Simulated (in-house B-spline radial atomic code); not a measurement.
The numbers below are computed, except where a source is named.
From levels and matrix elements to observables: the radon ion Rn⁸³⁺

One electron outside the 1s2 core, from an all-electron radial atomic-structure program (B-spline basis): Brueckner orbitals with a screened correlation potential on Dirac-Hartree-Fock, Breit and QED terms for the lowest states, dipole elements in length form with static core polarisation. The core's own polarisability, by RPA, is 1.037e-07 bohr³.

```csv
state,removal energy (cm⁻¹),size of the reduced dipole element to 2s1/2 (a.u.)
2s1/2,225047932,-
3s1/2,96786658,-
2p1/2,223025685,0.04156
2p3/2,198683781,0.06557
3p1/2,96251020,0.02629
3p3/2,88981178,0.0269
```

Use R = 109737.3 cm⁻¹, 1 hartree = 219474.6 cm⁻¹, c = 137.036 and 1 a.u. of rate = 4.1341e16 s⁻¹.

(1) Find the quantum defects of the two s states and predict 4s1/2.

(2) What are the wavelength, oscillator strength and rate of 2s1/2–2p3/2?

Results:

(1) With n* = 84 √(R/E): 2s1/2 has n* = 1.8549, δ = 0.1451; 3s1/2 has n* = 2.8285, δ = 0.1715. Ritz's form δ = δ0 + b/n*² gives b = -0.160, δ0 = 0.1915, so with n* ≈ 4 − 0.1715, δ = 0.1806 and E = R × 84²/(4 − 0.1806)² = 53079292 cm⁻¹. The program finds 53248077 cm⁻¹. In so highly charged an ion δ holds relativistic, Breit and QED shifts that Ritz's form doesn't follow, and the higher level lacks the last two.

(2) ΔE = 26364151 cm⁻¹ = 120.12391 hartree, λ = 0.3793 nm in vacuum. f = (2/3) ΔE D²/(2j + 1 of the lower state) = (2/3) × 120.12391 × 0.06557²/2 = 0.1722. A = (4/3) ΔE³ D²/(c³ (2j' + 1)) = 9.6532e-04 a.u. = 3.991e+13 s⁻¹, a partial lifetime of 2.506e-05 ns.

Timing: the calculation behind this took 12 s of wall time on one thread (processor not recorded).
